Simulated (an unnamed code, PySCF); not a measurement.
Noncovalent pair: H2O (SMILES O) (first 3 atoms) with CHF3 (SMILES FC(F)F); geometry from B3LYP-D3(BJ)/def2-TZVP.
(charge 0, multiplicity 1):
```xyz
8

O      0.208    -0.057     0.033
H      0.331     0.773    -0.439
H      0.694    -0.718    -0.472
F      0.616     1.141     3.667
C      0.225    -0.089     3.290
F     -0.899    -0.393     3.962
F      1.180    -0.961     3.660
H      0.064    -0.128     2.213
```

Basis-set superposition error: the interaction energy with monomers in their own basis, and in the dimer's basis (counterpoise).

The values were computed with the unnamed code (Gaussian basis) for Hartree–Fock, density functionals and correlated methods; PySCF for 6-31G* rows. Values without a source in brackets are computed.

```json
[
 {"level": "HF/6-31G*", "uncorrected (kcal/mol)": "-4.02", "counterpoise (kcal/mol)": "-3.47", "difference": "0.55"},
 {"level": "HF/aug-cc-pVDZ", "uncorrected (kcal/mol)": "-3.25", "counterpoise (kcal/mol)": "-2.87", "difference": "0.38"},
 {"level": "HF/aug-cc-pVQZ", "uncorrected (kcal/mol)": "-2.86", "counterpoise (kcal/mol)": "-2.81", "difference": "0.05"},
 {"level": "PBE/def2-TZVPPD", "uncorrected (kcal/mol)": "-3.04", "counterpoise (kcal/mol)": "-2.99", "difference": "0.06"},
 {"level": "r2SCAN/def2-TZVPPD", "uncorrected (kcal/mol)": "-3.05", "counterpoise (kcal/mol)": "-3.01", "difference": "0.05"},
 {"level": "B3LYP/6-31G*", "uncorrected (kcal/mol)": "-4.39", "counterpoise (kcal/mol)": "-3.35", "difference": "1.04"},
 {"level": "B3LYP/def2-TZVPPD", "uncorrected (kcal/mol)": "-2.93", "counterpoise (kcal/mol)": "-2.88", "difference": "0.06"},
 {"level": "PBE0/def2-TZVPPD", "uncorrected (kcal/mol)": "-3.27", "counterpoise (kcal/mol)": "-3.22", "difference": "0.05"},
 {"level": "wB97M-V/def2-TZVPPD", "uncorrected (kcal/mol)": "-3.51", "counterpoise (kcal/mol)": "-3.46", "difference": "0.05"},
 {"level": "SCS-MP2/aug-cc-pVQZ", "uncorrected (kcal/mol)": "-3.41", "counterpoise (kcal/mol)": "-3.17", "difference": "0.24"}
]
```

The error is largest for B3LYP/6-31G* (1.04 kcal/mol) and smallest for HF/aug-cc-pVQZ (0.05 kcal/mol).

The unnamed code is a quantum-chemistry and plane-wave program.
